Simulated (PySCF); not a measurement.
## $^{29}$Si chemical shifts

Level of theory: GIAO PBE0/pcSseg-1 shieldings, GFN2-xTB geometry, in PySCF 2.14 (non-relativistic, equivalent nuclei averaged, no solvent model, one computed conformer).

Shieldings were converted by a linear fit to measured shifts: $^{29}$Si (scatter 8.9 ppm rms, 25.8 ppm with the 6 outliers that the fit left out vs TMS, solution or neat liquid). Occasional misses reach two or three times the rms, and more in compound classes unlike the fitted ones.

(1) Give the $^{29}$Si shifts of `FC(F)=C(F)[C@@H]1C[C@H](F)[SiH2]1`, `F[C@@H]1C=C(C(F)(F)F)C[SiH2]1`, `N#C[Si]1(N)CNC1`.

(2) Order these by $^{29}$Si shift, lowest first.
A. CC(C)(C)[C@@H]1CO[SiH2]S1
B. CCS[C@@H]1CC[Si@@H](O)C1
C. F[C@@H](C#C[SiH3])CC(F)(F)F
D. O=C(C[SiH2]O)c1cccs1

## Answers

(1) 
| compound | environment | δ (ppm) |
| --- | --- | --- |
| FC(F)=C(F)[C@@H]1C[C@H](F)[SiH2]1 | silicon bonded to 2 C, 2 H, in a 4-membered ring | -27.8 |
| F[C@@H]1C=C(C(F)(F)F)C[SiH2]1 | silicon bonded to 2 C, 2 H, in a 5-membered ring | -29.6 |
| N#C[Si]1(N)CNC1 | silicon bonded to 3 C, N, in a 4-membered ring | -27.3 |

(2) C (-87.1 ppm, silicon bonded to C, 3 H), D (-32.0 ppm, silicon bonded to C, O, 2 H), A (-2.1 ppm, silicon bonded to O, S, 2 H, in a 5-membered ring), B (6.9 ppm, silicon bonded to 2 C, O, H, in a 5-membered ring).

Run times: 7 timed runs behind this (PBE0/pcSseg-1 NMR shielding; inputs of 14 to 23 atoms) took 36 s to 1.9 min of wall time each (median 83 s), on one thread of Arm Neoverse N1 or Arm Neoverse V1. The hosts were shared, so the times are rough.
